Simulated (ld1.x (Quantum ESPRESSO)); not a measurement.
## Building the PAW potential for Cm (PBEsol, scalar-relativistic).

```
Element                 : curium (Cm)
Generator               : ld1.x (Quantum ESPRESSO) 7.5
Type                    : PAW
Functional              : PBEsol
Relativity              : scalar-relativistic
Frozen core             : [Xe] 4f14 5d10 5f7
Valence charge          : 11
Reference configuration : 6s2 6p6 6d1 7s2 7p0
Partial waves           : 6s (bound): rcut 1.70, rcutus 1.85 bohr; 7s (bound): rcut 1.70, rcutus 1.85 bohr; 6p (bound): rcut 2.65, rcutus 3.20 bohr; 7p (bound, empty): rcut 2.65, rcutus 3.20 bohr; 6d (bound): rcut 2.40, rcutus 3.25 bohr; 6d channel at 0.4 Ry: rcut 2.40, rcutus 3.25 bohr
Local potential         : all-electron potential smoothed inside 3.30 bohr (lloc = -2)
Core correction         : Bessel-smoothed model core inside 1.60 bohr
Augmentation charge     : BESSEL, radius 1.50 bohr
```

- Cutoffs needed: 15 Ry and 21 Ry (the cutoffs (Ry, on a coarse ladder) from which the occupation-weighted sum of valence levels, in a spherical-Bessel basis at the reference potential, stays within 10 and 1 mRy of its value at 400 Ry)
- Ghost test: no extra level below or beside the all-electron valence levels (s, p, d, f tested) (spherical-Bessel basis up to 400 Ry, 20 bohr box)
- Configuration tests: test run stopped at test 5 of 7 (negative rho), 3 before it not solved; not counted: 6s2 6p6 6d1 7s0 7p0 (solver errors, printed error -535 eV); 6s2 6p6 6d0 7s0 7p0 (solver errors, printed error -450 eV); 6s1 6p6 6d1 7s2 7p0 (solver errors, printed error -579 eV)
- Lowest eigenvalue of the overlap operator: 0.07 (p channel)

Cost: the calculation behind this took 2.3 s (wall time) on one thread (processor not recorded).
